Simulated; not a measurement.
Consider the ligand exchange at the Se–Sn bond: `C[O][Sn]([Cl])([Cl])[SeH]` + PH₃ → `P[SeH]` + `C[O][SnH]([Cl])[Cl]`.

Gas-phase electronic energies from the program, PBE0-D4/def2-TZVP geometries. CCSD(T)/CBS adds triple-zeta CCSD(T) − MP2 to the extrapolated MP2 energy (def2 sets, frozen cores). This one scheme is used for every species. def2 core potentials past Kr. For Se, Sn outer-core shells are correlated without core-valence functions, which leaves a few kJ/mol of doubt a bond. Scalar relativity is left out up to krypton. Each species was taken in one conformer, which may not be the lowest.

```json
{"species": "`C[O][Sn]([Cl])([Cl])[SeH]`", "CCSD(T)/CBS(def2) energy (Eh)": "-3650.05361"}
{"species": "PH₃", "CCSD(T)/CBS(def2) energy (Eh)": "-342.72256"}
{"species": "`P[SeH]`", "CCSD(T)/CBS(def2) energy (Eh)": "-2743.44381"}
{"species": "`C[O][SnH]([Cl])[Cl]`", "CCSD(T)/CBS(def2) energy (Eh)": "-1249.30688"}
```

Task: Work out ΔE.

Result: ΔE = (-2743.44381) + (-1249.30688) − (-3650.05361) − (-342.72256) = 0.02548 Eh = +66.9 kJ/mol.

Largest T1 diagnostic among the species: 0.013.

In def2-TZVPP, CCSD(T) changes the Hartree–Fock value by +5.0 kJ/mol (the triples alone add +1.3 kJ/mol) and MP2 changes it by +9.2 kJ/mol. The D4 term adds +5.2 kJ/mol with B3LYP and +3.4 kJ/mol with PBE0; it sums over pairs of atoms, weighted by their polarisabilities, and B3LYP, whose exchange is more repulsive, gets the larger term.

B3LYP here is the variant with VWN-RPA as its local correlation; programs differ in this.

Wall-clock times of runs on species here (4 to 10 atoms): PBE0-D4/def2-TZVPP single point (4 runs), 0.65 to 4.2 s each on 2 to 4 threads, plus one NVIDIA H100 GPU for one of the runs; PBE0-D4/def2-TZVP vibrational analysis (3 runs), 8.5 s to 3.1 min each on 2 to 4 threads. They ran on various AMD EPYC, Arm Neoverse and Intel Xeon processors (where recorded). Some hosts and some GPUs were shared with other jobs. The program was a development build.
